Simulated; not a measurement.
Question: Valence configurations of the polonium ion Po3+. Calculated with a radial shooting solver on a logarithmic mesh with Libxc functionals: Dirac Kohn-Sham, LDA (Slater exchange, Perdew-Wang correlation), spin-unpolarised, spherical densities, finite nucleus; open shells fill j = l - 1/2 first; Fermi nuclear charge, rms radius 5.5628 fm. Order these by energy: [Hg] 6p1; [Xe] 4f14 5d9 6s2 6p2; [Xe] 4f14 5d8 6s2 6p3; [Xe] 4f14 5d10 6s1.5 6p1.5; [Xe] 4f11 5d10 6s2 6p4; [Xe] 4f13 5d10 6s2 6p2; [Xe] 4f11 5d9 6s2 6p5; [Xe] 4f14 5d7 6s2 6p4; [Xe] 4f14 5d8.5 6s2 6p2.5; [Xe] 4f13 5d8 6s2 6p4.

Answer: From the lowest, in eV above it: [Hg] 6p1 0.000; [Xe] 4f14 5d10 6s1.5 6p1.5 5.439; [Xe] 4f14 5d9 6s2 6p2 28.854; [Xe] 4f14 5d8.5 6s2 6p2.5 46.377; [Xe] 4f14 5d8 6s2 6p3 64.754; [Xe] 4f14 5d7 6s2 6p4 104.09; [Xe] 4f13 5d10 6s2 6p2 175.64; [Xe] 4f13 5d8 6s2 6p4 254.89; [Xe] 4f11 5d10 6s2 6p4 594.77; [Xe] 4f11 5d9 6s2 6p5 644.03. NIST lists [Hg] 6p1 as the ground configuration; this level of theory agrees among the configurations tried. The energies are those of spherical spin-averaged densities, not of single terms.

Time and hardware: 10 timed runs behind this needed 0.2 to 0.22 s of wall time each (median 0.21 s), on one thread (processor not recorded).
